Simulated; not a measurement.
Input (PBE-QIDH/def2-TZVPD):

Input:
```yaml
crystal:
  periodic: [false, false, false]
  atoms:
    - {symbol: Cu, position_ang: [-0.00000000, -0.00000000, -0.80506115]}
    - {symbol: Cl, position_ang: [0.00000000, 0.00000000, 1.37333961]}
basis:
  gaussian:
    orbitals: def2-TZVPD
hamiltonian:
  xc: {name: PBE-QIDH}
magnetization: {spin_polarized: true, initial_magnetization: 2}
correlation: {electrons: outside_noble_gas}
```

Output:

```
WARN dft: RAYON_NUM_THREADS=1 ignored (pool sized by the plan → 1); use --threads N
Functional definition: PBE-QIDH
integrals: 0.06 GiB planned
746 factors; integrals over basis functions are off by at most 1.0e-3 eV
mean field: 0.48 GiB planned
mean field evaluation 1: about -57129.9499 eV, gradient 4.5e1 eV
mean field evaluation 2: about -57130.0516 eV, gradient 4.5e1 eV
mean field evaluation 4: about -57134.5181 eV, gradient 7.4e0 eV
mean field evaluation 8: about -57134.4408 eV, gradient 5.7e0 eV
mean field evaluation 16: about -57136.2817 eV, gradient 1.8e-4 eV
mean field evaluation 32: about -57136.5066 eV, gradient 7.1e-2 eV
mean field evaluation 64: about -57136.4174 eV, gradient 3.0e-1 eV
mean field evaluation 96: about -57113.5090 eV, gradient 5.9e1 eV
mean field -57136.50662193 eV, -2099.7278898406 hartree, gradient 1.9e-6 eV, S^2 2.003411; 9 other end points of the search recorded, 0 dependent functions left out
14 core orbitals not correlated
reference -57136.50663826 eV, -2099.7278904409 hartree; 10, 8 occupied and 70, 72 virtual orbitals, 746 factors
second order -15.34442735 eV of doubles, -0.00000000 eV of singles
Total energy: -57141.62144738 eV, -2099.9158562089 hartree
```
